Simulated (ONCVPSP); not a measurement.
What the settings do to the ONCV potential of Lr

Base potential:

```json
{"Element": "lawrencium", "Generator": "ONCVPSP 4.0.1", "Type": "optimised norm-conserving Vanderbilt (ONCV)", "Functional": "PBE", "Relativity": "scalar-relativistic", "Frozen core": "[Xe] 4f14 5d10", "Valence charge": "25", "Reference configuration": "5f14 6s2 6p6 7s1.5 (charge +1.5)", "Partial waves": "6s+7s: rc 1.85 bohr, ncon 4, nbas 7, qcut 5.8 1/bohr, 2 projectors; 6p: rc 1.90 bohr, ncon 4, nbas 7, qcut 6.2 1/bohr, 2 projectors, debl 1.6 Ha; d scattering state at 0.12 Ha: rc 2.05 bohr, ncon 5, nbas 8, qcut 4.6 1/bohr, 2 projectors, debl 1.1 Ha; 5f: rc 1.00 bohr, ncon 3, nbas 7, qcut 12 1/bohr, 3 projectors, debl 1.2 Ha", "Local potential": "polynomial inside 0.85 bohr (lpopt 5, dvloc0 1 Ha)", "Core correction": "Teter function, fcfact 6, rcfact 1.05"}
```

In the d channel the program set the typed energies aside and used 0.050, 1.150 Ha.

Cutoffs, loose and tight: the cutoffs (Ha) at which the residual kinetic energy of the hardest occupied pseudo-wave falls to 1 and 0.1 mHa per electron. They do not see the model core or the augmentation charge, which bear on the density cutoff. Test errors are all-electron minus pseudo excitation energies from the reference, over the configurations 5f14 6s2 6p6 7s2 7p1; 5f14 6s2 6p6 7s2; 5f14 6s2 6p6 7s1; 5f14 6s1 6p6 7s2 7p1. A dash means not determined; rows that change the core or the reference have their own tests.

A true bound ghost makes a file unfit for plane-wave use even where its test errors are small: the radial tests pick states by their node count and pass the ghost by.

| change | outcome | cutoff, loose | cutoff, tight | bound ghosts | GHOST(+) flags above zero | largest test error (meV) |
| --- | --- | --- | --- | --- | --- | --- |
| base | generated, projector energies reset by the program | 105 Ha | 279 Ha | s, p, d | s, f | -152 |
| all radii but the core radius scaled by about 0.79 (s 1.46, p 1.50, d 1.62, f 0.80 bohr); local potential polynomial inside 0.68 bohr (lpopt 5, dvloc0 1 Ha) | generated, projector energies reset by the program | 327 Ha | 573 Ha | s, p, d, f | s, p, d, f | -106 |
| local potential polynomial inside 0.85 bohr (lpopt 5, dvloc0 8.5 Ha) | generated, projector energies reset by the program | 105 Ha | 279 Ha | s, p, f | d | -152 |
| local potential polynomial inside 0.80 bohr (lpopt 5, dvloc0 0 Ha) | generated, projector energies reset by the program | 105 Ha | 279 Ha | s, p, d | s | -151 |

(1) What comes out with this change to the base: s: rc 2.34?

(2) What comes out with this change to the base: fully relativistic?

(3) What comes out with this change to the base: s: qcut 4.2; p: qcut 4.5; d: qcut 3.3; f: qcut 8.6?

## Answers

(1) outcome: generated, projector energies reset by the program; cutoff, loose: 105 Ha; cutoff, tight: 279 Ha; bound ghosts: s, p, d; GHOST(+) flags above zero: f; largest test error (meV): -337.

(2) outcome: generated, projector energies reset by the program; cutoff, loose: 110 Ha; cutoff, tight: 283 Ha; bound ghosts: s, p3/2, d5/2, p1/2; GHOST(+) flags above zero: s, d3/2, f5/2; largest test error (meV): -48.

(3) outcome: generated, projector energies reset by the program; bound ghosts: s, p, f, d; GHOST(+) flags above zero: none; largest test error (meV): -227.

Cost: 7 timed runs behind this took 7.5 to 11 s of wall time each (median 7.6 s), on one thread (processor not recorded).
